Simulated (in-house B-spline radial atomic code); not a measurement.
Ionisation energies along the 85-electron series, configuration [Xe] 4f14 5d10 5f5 6s2, as differences of self-consistent energies. Dirac energy differences include first-order Breit, QED and recoil terms. NIST's values go from ground level to ground level; the uncertainty of those that are theory runs from under 0.1 % in few-electron ions to several per cent in heavy many-electron ones. Computed with a radial B-spline atomic code at the basis-set limit: Dirac-Hartree-Fock, average of the configuration, finite nuclei.

For ions that NIST doesn't list, the configuration is carried over from the isoelectronic series.

```json
{"ion": "Fm15+", "configuration after": "[Xe] 4f14 5d10 5f4 6s2", "ionisation energy (eV)": "279.4", "IE/(q+1)² (eV)": "1.0915", "Breit and QED recoil part (eV)": "0.13351", "tabulated value (eV)": "300", "computed minus tabulated (eV)": "-20.6"}
{"ion": "Md16+", "configuration after": "[Xe] 4f14 5d10 5f4 6s2", "ionisation energy (eV)": "310.2", "IE/(q+1)² (eV)": "1.0734", "Breit and QED recoil part (eV)": "0.13598", "tabulated value (eV)": "334", "computed minus tabulated (eV)": "-23.8"}
{"ion": "No17+", "configuration after": "[Xe] 4f14 5d10 5f4 6s2", "ionisation energy (eV)": "?", "IE/(q+1)² (eV)": "?", "Breit and QED recoil part (eV)": "?", "tabulated value (eV)": "?", "computed minus tabulated (eV)": "?"}
{"ion": "Lr18+", "configuration after": "[Xe] 4f14 5d10 5f4 6s2", "ionisation energy (eV)": "375.4", "IE/(q+1)² (eV)": "1.0399", "Breit and QED recoil part (eV)": "0.138", "tabulated value (eV)": "403", "computed minus tabulated (eV)": "-27.6"}
{"ion": "Rf19+", "configuration after": "[Xe] 4f14 5d10 5f4 6s2", "ionisation energy (eV)": "409.8", "IE/(q+1)² (eV)": "1.0246", "Breit and QED recoil part (eV)": "0.13757", "tabulated value (eV)": "-", "computed minus tabulated (eV)": "-"}
{"ion": "Db20+", "configuration after": "[Xe] 4f14 5d10 5f4 6s2", "ionisation energy (eV)": "?", "IE/(q+1)² (eV)": "?", "Breit and QED recoil part (eV)": "?", "tabulated value (eV)": "-", "computed minus tabulated (eV)": "-"}
{"ion": "Sg21+", "configuration after": "[Xe] 4f14 5d10 5f4 6s2", "ionisation energy (eV)": "482.3", "IE/(q+1)² (eV)": "0.99642", "Breit and QED recoil part (eV)": "0.13372", "tabulated value (eV)": "-", "computed minus tabulated (eV)": "-"}
{"ion": "Bh22+", "configuration after": "[Xe] 4f14 5d10 5f4 6s2", "ionisation energy (eV)": "520.2", "IE/(q+1)² (eV)": "0.98346", "Breit and QED recoil part (eV)": "0.13029", "tabulated value (eV)": "-", "computed minus tabulated (eV)": "-"}
{"ion": "Hs23+", "configuration after": "[Xe] 4f14 5d10 5f4 6s2", "ionisation energy (eV)": "559.4", "IE/(q+1)² (eV)": "0.97117", "Breit and QED recoil part (eV)": "0.12583", "tabulated value (eV)": "-", "computed minus tabulated (eV)": "-"}
{"ion": "Mt24+", "configuration after": "[Xe] 4f14 5d10 5f4 6s2", "ionisation energy (eV)": "599.7", "IE/(q+1)² (eV)": "0.95953", "Breit and QED recoil part (eV)": "0.12028", "tabulated value (eV)": "-", "computed minus tabulated (eV)": "-"}
{"ion": "Ds25+", "configuration after": "[Xe] 4f14 5d10 5f4 6s2", "ionisation energy (eV)": "?", "IE/(q+1)² (eV)": "?", "Breit and QED recoil part (eV)": "?", "tabulated value (eV)": "-", "computed minus tabulated (eV)": "-"}
{"ion": "Rg26+", "configuration after": "[Xe] 4f14 5d10 5f4 6s2", "ionisation energy (eV)": "683.8", "IE/(q+1)² (eV)": "0.93797", "Breit and QED recoil part (eV)": "0.10594", "tabulated value (eV)": "-", "computed minus tabulated (eV)": "-"}
{"ion": "Cn27+", "configuration after": "[Xe] 4f14 5d10 5f4 6s2", "ionisation energy (eV)": "727.5", "IE/(q+1)² (eV)": "0.92797", "Breit and QED recoil part (eV)": "0.097045", "tabulated value (eV)": "-", "computed minus tabulated (eV)": "-"}
{"ion": "Fl29+", "configuration after": "[Xe] 4f14 5d10 5f4 6s2", "ionisation energy (eV)": "818.4", "IE/(q+1)² (eV)": "0.90938", "Breit and QED recoil part (eV)": "0.075592", "tabulated value (eV)": "-", "computed minus tabulated (eV)": "-"}
{"ion": "Mc30+", "configuration after": "[Xe] 4f14 5d10 5f4 6s2", "ionisation energy (eV)": "865.6", "IE/(q+1)² (eV)": "0.90072", "Breit and QED recoil part (eV)": "0.062957", "tabulated value (eV)": "-", "computed minus tabulated (eV)": "-"}
{"ion": "Lv31+", "configuration after": "[Xe] 4f14 5d10 5f4 6s2", "ionisation energy (eV)": "913.9", "IE/(q+1)² (eV)": "0.89245", "Breit and QED recoil part (eV)": "0.04895", "tabulated value (eV)": "-", "computed minus tabulated (eV)": "-"}
{"ion": "Ts32+", "configuration after": "[Xe] 4f14 5d10 5f4 6s2", "ionisation energy (eV)": "963.3", "IE/(q+1)² (eV)": "0.88453", "Breit and QED recoil part (eV)": "0.033552", "tabulated value (eV)": "-", "computed minus tabulated (eV)": "-"}
{"ion": "Og33+", "configuration after": "[Xe] 4f14 5d10 5f4 6s2", "ionisation energy (eV)": "1013.8", "IE/(q+1)² (eV)": "0.87696", "Breit and QED recoil part (eV)": "0.016694", "tabulated value (eV)": "-", "computed minus tabulated (eV)": "-"}
```

(1) Fill in the row of No17+.

(2) Fill in the row of Db20+.

(3) Fill in the row of Ds25+.

Where a p, d or f electron is removed, the computed value is a mean over both j, so it misses the tabulated one by a part of the spin-orbit splitting; averaging over terms and missing correlation add to the gap, relatively most at low charge.

## Answers

(1) ionisation energy (eV): 342.2; IE/(q+1)² (eV): 1.0562; Breit and QED recoil part (eV): 0.13748; tabulated value (eV): 367; computed minus tabulated (eV): -24.8.

(2) ionisation energy (eV): 445.5; IE/(q+1)² (eV): 1.0101; Breit and QED recoil part (eV): 0.13614.

(3) ionisation energy (eV): 641.2; IE/(q+1)² (eV): 0.94848; Breit and QED recoil part (eV): 0.11366.

Cost: 36 timed runs behind this needed 0.81 to 2.9 s of wall time each (median 1.5 s), on one thread (processor not recorded).
